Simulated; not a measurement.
Reactions of C$_{2}$H$_{10}$SiSn, SMILES `C[CH]([SiH3])[SnH3]`.

Gas-phase electronic energies from the program, PBE0-D4/def2-TZVP geometries. CCSD(T)/CBS adds triple-zeta CCSD(T) − MP2 to the extrapolated MP2 energy (def2 sets, frozen cores). This one scheme is used for every species. Functionals use def2-TZVPP. Elements past krypton have def2 core potentials. For In, Sn outer-core shells are correlated without core-valence functions, which leaves a few kJ/mol of doubt a bond. Each species was taken in one conformer, which may not be the lowest. Close contacts that the SMILES don't draw, and that count in the energies: Sn···O 2.65 Å in `CC(=O)[O][SnH3]`.

```tsv
reaction	CCSD/CBS(def2) (eV)	ωB97X-V (eV)
`C[CH]([SiH3])[SnH3]` + H₂O → `O[CH]([SiH3])[SnH3]` + CH₄	0.72	0.60
`C[CH]([SiH3])[SnH3]` + `CC(=O)O` → `CC(=O)[O][SnH3]` + `CC[SiH3]`	-0.63	-0.69
`C[CH]([SiH3])[SnH3]` + `NC([SiH3])S` → `NC([SiH3])S[SiH3]` + `C[CH2][SnH3]`	-0.58	-0.60
`C[CH]([SiH3])[SnH3]` + H–F → `F[CH]([SiH3])[SnH3]` + CH₄	0.76	0.57
`C[CH]([SiH3])[SnH3]` + `CN[SiH](O)O` → `CN([SiH3])[SiH](O)O` + `C[CH2][SnH3]`	-0.49	-0.51
`C[CH]([SiH3])[SnH3]` + `CC1=CC1` → `CC1=C[CH]1[SnH3]` + `CC[SiH3]`	0.10	0.08
`C[CH]([SiH3])[SnH3]` + H₂ → `C[CH2][SnH3]` + SiH₄	-0.25	-0.26
`C[CH]([SiH3])[SnH3]` + `OCF` → `FC[O][SnH3]` + `CC[SiH3]`	-0.40	-0.48
`C[CH]([SiH3])[SnH3]` + `[NH2][In]([OH])[SH]` → `[NH2][In]([SH])[O][SiH3]` + `C[CH2][SnH3]`	-1.14	-1.11
`C[CH]([SiH3])[SnH3]` → `C[CH2][SnH2][SiH3]`	-0.32	-0.29
```

Question: Give the CCSD(T)/CBS values in the same order. (Best estimate.)

Answer: Computed: 0.72, -0.63, -0.58, 0.78, -0.49, 0.11, -0.18, -0.38, -1.09, -0.31 eV.

Largest T1 diagnostic: 0.016, for `CC(=O)[O][SnH3]`.

Wall-clock times of runs on species here (2 to 15 atoms): PBE0-D4/def2-TZVPP single point (23 runs), 0.05 to 15 s each on 2 to 4 threads, plus one NVIDIA H100 GPU for 5 of the runs; PBE0-D4/def2-TZVP vibrational analysis (14 runs), 0.15 s to 6.5 min each on 2 to 4 threads. They ran on various AMD EPYC, Arm Neoverse and Intel Xeon processors (where recorded). Some hosts and some GPUs were shared with other jobs. The program was a development build.
